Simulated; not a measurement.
# Which method gave which barrier?

Saddle point of CH6ClFSi, singlet (CH₅ClSi ([CH3][SiH2][Cl]) + HF → SiH₂ClF ([F][SiH2][Cl]) + CH₄; bonds formed: Si1–F7, C2–H6; bonds broken: Si1–C2, H6–F7), PBE0-D4/def2-TZVP structure:

```xyz
10
angstrom
Si -0.4685 -0.8641 -0.2054
C 0.4398 1.0001 0.0764
H 0.3803 -1.9112 -0.7915
H -1.7146 -1.0920 0.5397
Cl -1.3377 -0.1564 -2.0086
H 0.5915 0.0263 0.9145
F 0.4767 -1.1030 1.4290
H 1.0983 1.4300 0.8509
H -0.4552 1.6175 0.0551
H 0.9893 1.0528 -0.8604
```

Computed with an electronic-structure code (basis: def2-TZVPP, with def2-QZVPP for the basis limit); correlated methods freeze the cores. Extrapolation: Hartree–Fock as exp(−7.88 √X), correlation as X^−2.97. Four methods, as single points on the PBE0-D4 structures, gave these electronic barriers from the start structure: 29.54, 33.58, 40.67, 53.18 kcal/mol.

(1) The methods were, in alphabetical order, BHLYP-D4, HF, PBE-D4, PBE0-D4. Which gave which? (Judge from chemistry; the calculation decides.)

The T1 diagnostic stays at or below 0.011.

Results:

(1) By the calculation: PBE-D4 29.54; PBE0-D4 33.58; BHLYP-D4 40.67; HF 53.18 kcal/mol. For comparison, CCSD(T) at an estimated basis limit (MP2 extrapolated from triple and quadruple zeta, plus CCSD(T) − MP2 in triple zeta) gives 37.45 kcal/mol.

Labels in which every atom is bracketed show which atoms are joined, not bond orders.

For scale, one of the runs: CCSD(T)/def2-TZVPP, 230 basis functions, launched by `dft run in.yaml --threads 4 --pin off --events-out ev --progress --plain --max-ram 9574MiB`. Hardware: 4 CPU threads of an AMD EPYC, shared host. Wall time 2.3 min; peak host memory 3.8 GiB.
